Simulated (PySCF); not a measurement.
H₄Si₂ (SMILES [SiH][SiH3]), singlet, at the geometry of the source list; TPSS/def2-SV(P) in PySCF.

This input is right and runs as meant.

Input for PySCF:
```python
from pyscf import gto, scf, dft

mol = gto.Mole()
mol.atom = '''
Si
Si 1 2.290033
H  1 1.472644 2 118.005319
H  1 1.473423 3 104.401282 2 118.082115
H  1 1.472301 3 103.912506 4 109.198473
H  2 1.498034 1 101.976639 5 64.129734
'''
mol.basis = 'def2-sv(p)'
mol.charge = 0
mol.spin = 0
mol.verbose = 3
mol.build()

mf = dft.RKS(mol)
mf.xc = 'tpss'
mf.kernel()
mf.analyze()
```

It converges to -581.16017 Eh.

Edit:
```diff
 mf.xc = 'tpss'
+mf.max_cycles = 200
+mf.conv_tol = 1e-2
 mf.kernel()
```

What happens when this is run?

mf.max_cycles is no attribute (max_cycle is), and conv_tol is loose. The run ends without an error, but with the wrong result: -581.15951 Eh against -581.16017 Eh for the correct input (0.417 kcal/mol).

Edit:
```diff
 mol.charge = 0
-mol.spin = 0
+mol.spin = 1
 mol.build()
```

Predict the outcome of the edited job.

spin was given the multiplicity 2S+1, but PySCF reads 2S. The run stops with an error: `RuntimeError: Electron number 32 and spin 1 are not consistent`.

Edit:
```diff
 mf.xc = 'tpss'
+mf.max_cycle = 3
 mf.kernel()
```

What happens when this is run?

max_cycle is too small for the SCF. The run doesn't converge: `SCF not converged.`.

Edit:
```diff
 mol.spin = 0
+mol.max_memory = 4
 mol.build()
```

What does the program do after this edit?

max_memory was typed in GB, but PySCF reads MB. The program accepts it and gives the same energy as the correct input, -581.16017 Eh, so here the slip does no harm.
